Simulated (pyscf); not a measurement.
•O–GaH–OH → [HO–Ga–OH]•, a hydrogen shift (doublet surface; Ga–H broken, H–O formed). Single points on ωB97X-D3(BJ)/def2-SVP structures (PySCF, gas phase). MP2 and CC: frozen core, UHF for open shells. ΔMP2 is the change of the MP2 total energy from the triple- to the quadruple-zeta basis. Energies in kJ/mol from the reactant's lowest minimum found.

Small-basis levels: PySCF, no dispersion term, spherical d functions. AM1 to PM7: differences of heats of formation from MOPAC. Open shells are spin-unrestricted. 

```json
[
 {"level": "HF/STO-3G", "barrier": "228.7", "reaction energy": "+60.5"},
 {"level": "HF/3-21G", "barrier": "221.6", "reaction energy": "-46.7"},
 {"level": "HF/6-31G*+LANL2DZ", "barrier": "201.9", "reaction energy": "-78.9"},
 {"level": "SVWN5/6-31G*+LANL2DZ", "barrier": "34.2", "reaction energy": "-204.6"},
 {"level": "BP86/6-31G*+LANL2DZ", "barrier": "67.6", "reaction energy": "-161.2"},
 {"level": "B3LYP/3-21G", "barrier": "118.5", "reaction energy": "-101.3"},
 {"level": "B3LYP/LANL2DZ", "barrier": "103.9", "reaction energy": "-141.7"},
 {"level": "B3LYP/6-31G*+LANL2DZ", "barrier": "103.0", "reaction energy": "-143.5"},
 {"level": "PBE/def2-SVP", "barrier": "55.0", "reaction energy": "-169.7"},
 {"level": "B3LYP/def2-SVP", "barrier": "92.3", "reaction energy": "-154.0"},
 {"level": "PM6", "barrier": "96.1", "reaction energy": "-175.0"},
 {"level": "PM7", "barrier": "118.5", "reaction energy": "-105.0"},
 {"level": "CCSD(T)/def2-TZVPP + ΔMP2(QZVPP)", "barrier": "93.3", "reaction energy": "-163.8"}
]
```

Against the last row the barrier runs from -59.0 (SVWN5/6-31G*+LANL2DZ) to +135.5 kJ/mol (HF/STO-3G). The HF/STO-3G solutions are spin-contaminated at the saddle (⟨S²⟩ 0.92) and strongly so at the product (1.02, against 0.75 for a pure doublet). The product may be in a higher SCF state, so the positive reaction energy in that row shouldn't be trusted. CCSD(T)/def2-TZVPP + ΔMP2(QZVPP) has limits of its own. This is the saddle that the search found; another between the same sides may lie lower. The CCSD(T) − MP2 part came from the unnamed code, without density fitting, on the same reference. The frozen core leaves the outer d or s,p core shells of the metals and heavy elements correlated in the MP2 and CC values, and def2-TZVPP describes them poorly, which can shift differences by a few kcal/mol. In the def2 sets elements up to Kr have no core potential.
